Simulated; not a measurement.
Reactions of AlH₄NSe, SMILES `[NH2][AlH][SeH]`.

Isolated molecules relaxed with PBE0-D4/def2-TZVP; ΔE leaves out vibrations. CBS: MP2 limit from def2 TZ/QZ plus the TZ coupled-cluster correction, frozen cores. This one scheme is used for every species. Functionals use def2-TZVPP. No spin–orbit coupling; open shells (•) take unrestricted orbitals. def2 core potentials past Kr. For Ga, Se, Sn outer-core shells are correlated without core-valence functions, which leaves a few kJ/mol of doubt a bond. Scalar relativity is left out up to krypton. One conformer a species, not always the lowest.

```
                                                                                 reaction  CCSD(T)/CBS(def2) (eV)
                                             `[NH2][AlH][SeH]` → `[NH2][AlH]`• + `[SeH]`•                    4.03
                          `[NH2][AlH][SeH]` + `NP(O)O` → `OP(O)[SeH]` + `[NH2][AlH][NH2]`                       ?
                                       `[NH2][AlH][SeH]` + NH₃ → `[NH2][AlH][NH2]` + H₂Se                    0.39
                      `[NH2][AlH][SeH]` + `C[O][GaH2]` → `C[O][GaH][SeH]` + `[NH2][AlH2]`                    0.15
                                        `[NH2][AlH][SeH]` + HCl → `[NH2][AlH][Cl]` + H₂Se                   -0.47
                                          `[NH2][AlH][SeH]` + H–F → `[F][AlH][SeH]` + NH₃                   -0.94
                            `[NH2][AlH][SeH]` + `CO[SiH2]N` → `N[SiH2][AlH][SeH]` + `CON`                       ?
`[NH2][AlH][SeH]` + `C[O][Sn]([F])([F])[F]` → `C[O][AlH][SeH]` + `[NH2][Sn]([F])([F])[F]`                   -0.36
                                      `[NH2][AlH][SeH]` + `CC` → `C[CH2][AlH][SeH]` + NH₃                    1.06
                                   `[NH2][AlH][SeH]` + CH₃NH₂ → `NC[SeH]` + `[NH2][AlH2]`                       ?
```

Problem. Fill in the missing values. (Estimate.)

Solution. Computed: `[NH2][AlH][SeH]` + `NP(O)O` → `OP(O)[SeH]` + `[NH2][AlH][NH2]`: +0.42 eV; `[NH2][AlH][SeH]` + `CO[SiH2]N` → `N[SiH2][AlH][SeH]` + `CON`: +4.47 eV; `[NH2][AlH][SeH]` + CH₃NH₂ → `NC[SeH]` + `[NH2][AlH2]`: +1.75 eV.

Largest T1 diagnostic: 0.015, for `C[O][GaH2]`.

Wall times of runs on species here (2 to 11 atoms): PBE0-D4/def2-TZVPP single point (25 runs), 0.15 to 7 s each on 2 to 4 threads; CCSD(T)/def2-TZVPP single point (25 runs), 0.25 s to 4.4 min each on 2 to 4 threads, plus one NVIDIA H100 GPU for 3 of the runs; PBE0-D4/def2-TZVP relaxation (25 runs), 0.65 to 93 s each on 2 to 4 threads, plus one NVIDIA H100 GPU for one of the runs; PBE0-D4/def2-TZVP vibrational analysis (22 runs), 1.2 s to 2.8 min each on 2 to 4 threads. They ran on various AMD EPYC, Arm Neoverse and Intel Xeon processors (where recorded). Some hosts and some GPUs were shared, and the program was a development build.
